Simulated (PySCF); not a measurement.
**Ra(HCOO)2: one run**

Ra(HCOO)2 (singlet). PySCF 2.14.0, RKS CAM-B3LYP, Ra CRENBL with ECP78, O def2-SVP, C def2-SVP, H def2-SVP; non-relativistic Hamiltonian with scalar-relativistic core potentials where named; density fitting; no spin-orbit coupling. Purpose: singlet excitations, Tamm-Dancoff CAM-B3LYP.

```python
mol = gto.M(atom='''
Ra    -0.00000    -0.00000     0.00000
O      0.79795     0.79795     2.46401
O     -0.79795    -0.79795     2.46401
C      0.00000     0.00000     3.05332
H      0.00000     0.00000     4.17324
O      0.79795    -0.79795    -2.46401
O     -0.79795     0.79795    -2.46401
C     -0.00000    -0.00000    -3.05332
H     -0.00000    -0.00000    -4.17324''',
    basis={'Ra': 'CRENBL', 'O': 'def2-SVP', 'C': 'def2-SVP', 'H': 'def2-SVP'},
    ecp={'Ra': 'CRENBL'},
    charge=0, spin=0)
mf = dft.RKS(mol, xc='CAMB3LYP')
mf.grids.atom_grid = (50, 194)
mf = mf.density_fit()  # fitting sets: Ra AutoAux, O def2-universal-JKFIT, C def2-universal-JKFIT, H def2-universal-JKFIT
mf.conv_tol = 1e-08; mf.max_cycle = 55
mf.kernel(dm0)  # dm0: converged density of the relaxed state
td = mf.TDA(); td.nstates = 8; td.kernel()
```

Run from Python with OMP_NUM_THREADS=4; the lines above give its settings. Where DIIS fails, smearing, a level shift and second-order steps follow.
It took 57 s on 4 threads of Arm Neoverse V1 (shared host), from an already converged density.

(1) Where do the frontier levels lie, over both spins?

(2) What does the SCF print?

(3) What are the Mulliken charges and spins?

(4) Which singlet excitations follow (Tamm-Dancoff, 8 states)?

The geometry was relaxed with TPSS (Ra CRENBL with ECP78, O def2-SVP, C def2-SVP, H def2-SVP).

Answers

(1) HOMO -8.55 eV, LUMO -0.78 eV. 

(2) 
```
init E= -402.117248415332
cycle= 1 E= -402.122029478339  delta_E= -0.00478  |g|= 0.0658  |ddm|= 1.37
cycle= 2 E= -402.121677377866  delta_E= 0.000352  |g|= 0.0797  |ddm|= 0.156
cycle= 3 E= -402.122831217595  delta_E= -0.00115  |g|= 0.00594  |ddm|= 0.0902
cycle= 4 E= -402.122839044285  delta_E= -7.83e-06  |g|= 0.00112  |ddm|= 0.0176
cycle= 5 E= -402.122839354693  delta_E= -3.1e-07  |g|= 0.000244  |ddm|= 0.00153
cycle= 6 E= -402.122839373712  delta_E= -1.9e-08  |g|= 4.08e-05  |ddm|= 0.00133
cycle= 7 E= -402.122839374479  delta_E= -7.67e-10  |g|= 8.11e-06  |ddm|= 0.000162
Extra cycle  E= -402.122839374474  delta_E= 4.66e-12  |g|= 1.16e-05  |ddm|= 3.02e-05
converged SCF energy = -402.122839374474
```

(3) 
```tsv
atom	charge (e)	spin (e)
Ra1	1.240	0.000
O2	-0.450	0.000
O3	-0.450	0.000
C4	0.270	0.000
H5	0.010	0.000
O6	-0.450	0.000
O7	-0.450	0.000
C8	0.270	0.000
H9	0.010	0.000
```

(4) 
```json
{"state": "1", "eV": "5.16", "oscillator strength": "0.0299"}
{"state": "2", "eV": "5.62", "oscillator strength": "0.0058"}
{"state": "3", "eV": "5.62", "oscillator strength": "0.0058"}
{"state": "4", "eV": "5.69", "oscillator strength": "0.0000"}
{"state": "5", "eV": "5.76", "oscillator strength": "0.0000"}
{"state": "6", "eV": "6.08", "oscillator strength": "0.0000"}
{"state": "7", "eV": "6.16", "oscillator strength": "0.0012"}
{"state": "8", "eV": "6.16", "oscillator strength": "0.0012"}
```
